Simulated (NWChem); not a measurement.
System: InH₅O; SMILES of its parts O.[InH3]

Here is an NWChem input.

```
start job
memory heap 200 mb stack 900 mb global 1100 mb
geometry units angstroms noautosym nocenter noautoz
  In    -0.042986    -0.387042     0.019150
  H      1.588242    -0.383629    -0.634897
  H     -0.227021    -0.413200     1.766767
  H     -1.400705    -0.752754    -1.011548
  O     -0.133153     2.058135    -0.019140
  H      0.751340     2.350513    -0.313834
  H     -0.179068     2.335648     0.916559
end
basis spherical
  * library def2-svpd
end
ecp
  In library def2-ecp
end
dft
  xc xpbe96 cpbe96
  iterations 150
end
property
  response 1 0.0
end
task dft property
```

Parts of the log:

```
             Northwest Computational Chemistry Package (NWChem) 7.3.0
             --------------------------------------------------------

                             Geometry "geometry" -> ""
                             -------------------------

 Output coordinates in angstroms (scale by  1.889725989 to convert to a.u.)

  No.       Tag          Charge          X              Y              Z
 ---- ---------------- ---------- -------------- -------------- --------------
    1 In                  49.0000    -0.04298600    -0.38704200     0.01915000
    2 H                    1.0000     1.58824200    -0.38362900    -0.63489700
    3 H                    1.0000    -0.22702100    -0.41320000     1.76676700
    4 H                    1.0000    -1.40070500    -0.75275400    -1.01154800
    5 O                    8.0000    -0.13315300     2.05813500    -0.01914000
    6 H                    1.0000     0.75134000     2.35051300    -0.31383400
    7 H                    1.0000    -0.17906800     2.33564800     0.91655900

 Effective nuclear repulsion energy (a.u.)     161.7715989352

                                 NWChem DFT Module
                                 -----------------

 Summary of "ao basis" -> "ao basis" (spherical)
 ------------------------------------------------------------------------------
       Tag                 Description            Shells   Functions and Types
 ---------------- ------------------------------  ------  ---------------------
 In                        def2-svpd                12       32   5s4p3d
 H                         def2-svpd                 4        8   2s2p
 O                         def2-svpd                 9       23   4s3p2d

            General Information
            -------------------
          SCF calculation type: DFT
          Wavefunction type:  closed shell.
          No. of atoms     :     7
          No. of electrons :    34
           Alpha electrons :    17
            Beta electrons :    17
          Charge           :     0
          Spin multiplicity:     1
          Use of symmetry is: off; symmetry adaption is: off
          Maximum number of iterations: 150
          AO basis - number of functions:    95
                     number of shells:    41
          Convergence on energy requested:  1.00D-06
          Convergence on density requested:  1.00D-05
          Convergence on gradient requested:  5.00D-04

              XC Information
              --------------
          PerdewBurkeErnzerhof Exchange Functional  1.000
            Perdew 1991 LDA Correlation Functional  1.000 local
           PerdewBurkeErnz. Correlation Functional  1.000 non-local

             Grid Information
             ----------------
          Grid used for XC integration:  medium
          Radial quadrature: Mura-Knowles
          Angular quadrature: Lebedev.
          Tag              B.-S. Rad. Rad. Pts. Rad. Cut. Ang. Pts.
          ---              ---------- --------- --------- ---------
          In                  1.55      123          11.0       590
          H                   0.35       45          11.0       434
          O                   0.60       49          12.0       434
          Grid pruning is: on
          Number of quadrature shells:   397
          Spatial weights used:  Erf1

      Superposition of Atomic Density Guess
      -------------------------------------

 Sum of atomic energies:        -295.23939521

      Non-variational initial energy
      ------------------------------

 Total energy =    -266.668106
 1-e energy   =    -594.384266
 2-e energy   =     250.069248
 HOMO         =      -0.324529
 LUMO         =      -0.005732

   convergence    iter        energy       DeltaE   RMS-Dens  Diis-err
 ---------------- ----- ----------------- --------- --------- ---------
 d= 0,ls=0.0,diis     1   -268.1387928705 -3.46D+02  1.35D-02  3.38D-01
 d= 0,ls=0.0,diis     2   -268.1183237887  2.05D-02  5.92D-03  6.70D-01
 d= 0,ls=0.0,diis     3   -268.1781611546 -5.98D-02  1.29D-03  5.23D-02
 d= 0,ls=0.0,diis     4   -268.1831971260 -5.04D-03  3.48D-04  7.43D-04
 d= 0,ls=0.0,diis     5   -268.1832874237 -9.03D-05  1.02D-04  5.72D-05
  Resetting Diis
 d= 0,ls=0.0,diis     6   -268.1832941184 -6.69D-06  2.23D-05  1.79D-06
 d= 0,ls=0.0,diis     7   -268.1832944070 -2.89D-07  5.87D-06  3.80D-08

         Total DFT energy =     -268.183294406976
      One electron energy =     -595.839453291384
           Coulomb energy =      276.963784469683
    Exchange-Corr. energy =      -26.954537586500
 Nuclear repulsion energy =       77.646912001225

 Numeric. integr. density =       33.999946158361

                       DFT Final Molecular Orbital Analysis
                       ------------------------------------

 Vector   15  Occ=2.000000D+00  E=-3.197500D-01
              MO Center= -1.4D-01,  9.8D-01, -3.9D-02, r^2= 3.4D+00
   Bfn.  Coefficient  Atom+Function         Bfn.  Coefficient  Atom+Function
  ----- ------------  ---------------      ----- ------------  ---------------
    62      0.458689  5 O  py                 3      0.386524  1 In s
    65      0.311024  5 O  py                 1     -0.226067  1 In s
    61     -0.187733  5 O  px                49      0.145734  4 H  s
    63     -0.136413  5 O  pz                 4      0.133283  1 In s
    64     -0.124423  5 O  px                13     -0.120316  1 In py

 Vector   16  Occ=2.000000D+00  E=-2.372428D-01
              MO Center=  4.7D-01, -3.8D-01,  4.1D-01, r^2= 3.2D+00
   Bfn.  Coefficient  Atom+Function         Bfn.  Coefficient  Atom+Function
  ----- ------------  ---------------      ----- ------------  ---------------
    33     -0.316330  2 H  s                 41      0.315866  3 H  s
    14      0.304942  1 In pz                12     -0.231081  1 In px
    34     -0.157414  2 H  s                 42      0.157174  3 H  s
    20     -0.133590  1 In d  0              17      0.114433  1 In pz
    11     -0.092106  1 In pz                15     -0.086718  1 In px

 Vector   17  Occ=2.000000D+00  E=-2.363676D-01
              MO Center= -4.8D-01, -5.3D-01, -3.1D-01, r^2= 3.3D+00
   Bfn.  Coefficient  Atom+Function         Bfn.  Coefficient  Atom+Function
  ----- ------------  ---------------      ----- ------------  ---------------
    49      0.362697  4 H  s                 12     -0.305359  1 In px
    14     -0.231901  1 In pz                33     -0.186958  2 H  s
    41     -0.187740  3 H  s                 50      0.166451  4 H  s
    21      0.142901  1 In d  1              15     -0.118539  1 In px
    34     -0.095004  2 H  s                 42     -0.095395  3 H  s

 Vector   18  Occ=0.000000D+00  E=-6.791670D-02
              MO Center=  2.2D-01,  1.2D+00,  2.4D-01, r^2= 6.7D+00
   Bfn.  Coefficient  Atom+Function         Bfn.  Coefficient  Atom+Function
  ----- ------------  ---------------      ----- ------------  ---------------
    16      0.784993  1 In py                68      0.424619  5 O  py
    13      0.374606  1 In py                 5      0.334570  1 In s
     4      0.303809  1 In s                 58     -0.243668  5 O  s
    60     -0.240011  5 O  s                 59     -0.206238  5 O  s
    61     -0.110250  5 O  px                95      0.102919  7 H  pz

 Vector   19  Occ=0.000000D+00  E=-1.509283D-02
              MO Center=  2.2D-01, -1.9D-01,  2.2D-01, r^2= 1.0D+01
   Bfn.  Coefficient  Atom+Function         Bfn.  Coefficient  Atom+Function
  ----- ------------  ---------------      ----- ------------  ---------------
     5      1.168372  1 In s                  4     -0.736718  1 In s
    13     -0.317633  1 In py                 3     -0.224132  1 In s
    62     -0.205546  5 O  py                32     -0.198060  1 In d  2
    68      0.196585  5 O  py                67      0.165073  5 O  px
    65     -0.162081  5 O  py                60      0.149144  5 O  s

 Vector   20  Occ=0.000000D+00  E=-7.295023D-03
              MO Center=  1.1D-02, -2.9D-01,  6.1D-02, r^2= 8.2D+00
   Bfn.  Coefficient  Atom+Function         Bfn.  Coefficient  Atom+Function
  ----- ------------  ---------------      ----- ------------  ---------------
     4      1.674581  1 In s                  5     -0.796314  1 In s
     3      0.480769  1 In s                 50     -0.417836  4 H  s
    34     -0.399509  2 H  s                 42     -0.399523  3 H  s
    68      0.389928  5 O  py                32     -0.318327  1 In d  2
     1     -0.306850  1 In s                 16      0.298055  1 In py

     Multipole analysis of the density
     ---------------------------------

     L   x y z        total         alpha         beta         nuclear
     -   - - -        -----         -----         ----         -------
     0   0 0 0      0.000000    -17.000000    -17.000000     34.000000

     1   1 0 0      0.390090      1.551058      1.551058     -2.712025
     1   0 1 0      1.178312    -10.251991    -10.251991     21.682293
     1   0 0 1      0.309398     -0.763781     -0.763781      1.836959

[...]

 DFT Linear Response polarizability / au
 Frequency  =       0.0000000 / au
              X              Y              Z
 -----------------------------------------------
 X      57.3428634      2.3293791     -0.3306650
 Y       2.3294345     51.5640732      1.6829870
 Z      -0.3306646      1.6829451     57.5887933
 -----------------------------------------------
 Eigenvalues =      58.3335524     50.3440667     57.8181108
 Isotropic   =      55.4985766
 Anisotropic =       7.7446400
 -----------------------------------------------

 Magnetic Dipole Response Matrix (nonzero elements):

 Exiting AOResponse driver routine
```

Level: PBE/def2-SVPD with def2 effective core potentials on In. All runs use the structure optimised with PBE-D3(BJ)/def2-SVP. def2 effective core potentials on In; no spin-orbit coupling.
